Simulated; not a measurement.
Rg, 111 electrons, occupied as [Rn] 5f14 6d8 7s1 7d2 (a chosen configuration; the ground configuration is not known). All-electron calculation, Dirac Kohn-Sham, RPBE, spin-unpolarised, spherical densities, point nucleus; open shells are shared between the two j in proportion to 2j + 1. Program: a radial shooting solver on a logarithmic mesh with Libxc functionals.

Normalised radial functions P(r) = r R(r) (large component), r in bohr:

```
   r/bohr * 6p3/2 (the largest magnitude, 1.07, reaches the edge; | marks zero)
 0.001276                             *
 0.002129                             *
 0.003581                             |*
 0.006023                             |*
  0.01013                             |  *
  0.01704                             |    *
  0.02843                             |    *
  0.04782                             *
  0.08044                      *      |
   0.1353                             *
   0.2276                             |         *
   0.3828                  *          |
   0.6388                           * |
    1.074                             |                          *
    1.807                             |             *
     3.04                             | *
    5.113                             *
    8.532                             *
    14.35                             *
    24.14                             *
```

6p3/2: eigenvalue -61.710 eV, 4 radial nodes at r = 0.0491, 0.136, 0.304, 0.653 bohr, <r> = 1.26 bohr, 90 % of the charge inside 1.79 bohr.

The calculation behind this needed 0.26 s on one thread (processor not recorded).
